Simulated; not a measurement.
Consider the cleavage of the Sb–B bond: `C[BH][SbH2]` + `CCN` → `CC[NH][SbH2]` + `BC`.

Program: an electronic-structure code. Geometries: PBE0-D4/def2-TZVP. ΔE: electronic, gas phase. CCSD(T)/CBS adds triple-zeta CCSD(T) − MP2 to the extrapolated MP2 energy (def2 sets, frozen cores). This one scheme is used for every species. Functionals use def2-TZVPP. B3LYP here is the variant with VWN-RPA as its local correlation; programs differ in this. def2 core potentials past Kr. For Sb outer-core shells are correlated without core-valence functions, which leaves a few kJ/mol of doubt a bond. Each species was taken in one conformer, which may not be the lowest.

| level | ΔE (kJ/mol) |
| --- | --- |
| PBE0-D4 | 39.4 |
| ωB97X-V | 28.3 |
| B2PLYP | 28.3 |
| PBE | 39.5 |
| B3LYP | 29.9 |
| HF/def2-TZVPP | 27.7 |
| CCSD(T)/def2-TZVPP | 31.5 |
| MP2/CBS(def2) | 28.2 |

**Question.** What does CCSD(T)/CBS give? (An estimate is asked.)

**Answer.** Computed: +30.7 kJ/mol. The listed levels differ from it by 8.7, -2.4, -2.4, 8.8, -0.8, -3.0, 0.8, -2.5 kJ/mol.

Largest T1 diagnostic among the species: 0.014.

The D4 term adds −3.3 kJ/mol with B3LYP and −1.9 kJ/mol with PBE0; it sums over pairs of atoms, weighted by their polarisabilities, and B3LYP, whose exchange is more repulsive, gets the larger term.

CCSD(T)/CBS has its own doubt, a few kJ/mol and more with outer-core shells, so smaller differences from it don't rank the levels.

Wall times of runs on species here (7 to 12 atoms): PBE0-D4/def2-TZVPP single point (4 runs), 1.2 to 3.4 s each; CCSD(T)/def2-TZVPP single point (4 runs), 7 s to 4.7 min each. They ran on 2 to 4 threads of Arm Neoverse V1 (where recorded). Some hosts were shared, and the program was a development build.
